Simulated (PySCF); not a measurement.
Relativity neglected, gas phase, fast rotation and ring inversion assumed for equivalent nuclei, one conformer. Geometry: GFN2-xTB; GIAO PBE0/pcSseg-1 shieldings; PySCF 2.14.

Scale: 1H (31.72 ppm) and 13C (186.93 ppm) against TMS (reference shieldings calculated alike). Shifts are as computed. Against solution values, carbons near 30 ppm lie about +3 ppm off and those near 130 ppm about +5 ppm. Of 1211 compounds with measured shifts, 218 miss one by over three times the rms of a fit or turn the order of signals round; such compounds aren't used in these exercises. OH and NH positions are gas-phase values without hydrogen bonding to other molecules.

(1) Order these molecules by the shift of their most deshielded carbon, lowest δ first.
A. COc1c(C)cnn1C
B. O=C1OC=C[C@@H]1[C@@H]1C[C@@H]1O
C. C[Si](Cl)(Cl)[Si](C)(Cl)Cl
D. CC(C)=Pn1cccc1

(2) How many 13C and 1H signals does each give (equivalence by symmetry and fast rotation, but not about amide C–N or C=N bonds)? `COc1c(C)cnn1C`, `CC(C)=Pn1cccc1`, `C[Si](Cl)(Cl)[Si](C)(Cl)Cl`, `O=C1OC=C[C@@H]1[C@@H]1C[C@@H]1O`

## Answers

(1) C (9.1 ppm, methyl carbon bonded to Si), A (156.4 ppm, aromatic carbon bearing oxygen), B (185.5 ppm, ester carbonyl carbon), D (215.7 ppm, carbon double-bonded to a heavier main-group atom).

(2) COc1c(C)cnn1C: 6 C, 4 H; CC(C)=Pn1cccc1: 5 C, 4 H; C[Si](Cl)(Cl)[Si](C)(Cl)Cl: 1 C, 1 H; O=C1OC=C[C@@H]1[C@@H]1C[C@@H]1O: 7 C, 8 H.

Cost: 4 timed runs behind this (PBE0/pcSseg-1 NMR shielding; inputs of 14 to 19 atoms) took 35 to 79 s of wall time each, on one thread of AMD EPYC 7571 or Arm Neoverse V1 (where recorded). Some hosts were shared with other jobs.
